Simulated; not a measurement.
One start relaxed at several levels (unnamed code in def2-TZVP with def2 ECPs; correlated levels with the program's default frozen cores; the program runs unrestricted): ZrO, multiplicity 3.

```xyz
2

Zr    -0.0013     0.0157    -1.0692
O      0.0013    -0.0157     1.0692
```
Charge 0, spin multiplicity 3.

MP2 started from a stationary point reached with r2SCANh/def2-TZVP with def2 ECPs; CCSD(T) started from a stationary point reached with r2SCANh/def2-TZVP with def2 ECPs. Bonds are judged by distance (1.2 times the sum of covalent radii, 1.32 for bridging hydrogen, 1.5 where pieces are held stiffly; atoms across a flat four-ring of two O, N, S or halogen bridges, and doubly bridged s-block atoms, are not joined).

The multiplicity alone is fixed; the levels may sit in different spatial states.

```json
[
 {"level": "r2SCANh", "first stationary point": "minimum", "lowering from it (kcal/mol)": "0.0", "final structure": "same bonds", "point group": "C∞v", "O–Zr bonds (Å)": "1.729", "lowest mode (cm⁻¹)": "975", "rough cost (core-s, shared machine)": "60"},
 {"level": "CAM-B3LYP", "first stationary point": "minimum", "lowering from it (kcal/mol)": "0.0", "final structure": "same bonds", "point group": "C∞v", "O–Zr bonds (Å)": "1.728", "lowest mode (cm⁻¹)": "983", "rough cost (core-s, shared machine)": "40"},
 {"level": "MP2", "first stationary point": "minimum", "lowering from it (kcal/mol)": "0.0", "final structure": "same bonds", "point group": "C∞v", "O–Zr bonds (Å)": "1.742", "lowest mode (cm⁻¹)": "977", "rough cost (core-s, shared machine)": "50 (from a pre-relaxed start)"},
 {"level": "CCSD(T)", "first stationary point": "minimum", "lowering from it (kcal/mol)": "0.0", "final structure": "same bonds", "point group": "C∞v", "O–Zr bonds (Å)": "?", "lowest mode (cm⁻¹)": "?", "rough cost (core-s, shared machine)": "800 (from a pre-relaxed start)"}
]
```

**Question.** Estimate the withheld CCSD(T) entries.

**Answer.** 
- CCSD(T), O–Zr bonds (Å): 1.747
- CCSD(T), lowest mode (cm⁻¹): 943

Spin–orbit coupling is left out, which matters for heavy atoms.
r2SCANh: No other multiplicity that converged ends lower.
r2SCANh: At the end point <S²> = 2.01.
CAM-B3LYP: At this level the state lies 1.66 kcal/mol above the end found at multiplicity 1, a state with doubts of its own.
CAM-B3LYP: At the end point <S²> = 2.00.
MP2: At this level the state lies 10.2 kcal/mol above the end found at multiplicity 1.
MP2, CCSD(T): At the end point <S²> of the reference = 2.03.
CCSD(T): At this level the state lies 9.76 kcal/mol above the end found at multiplicity 1.
CCSD(T): Frozen orbitals beyond the core potentials: 1.
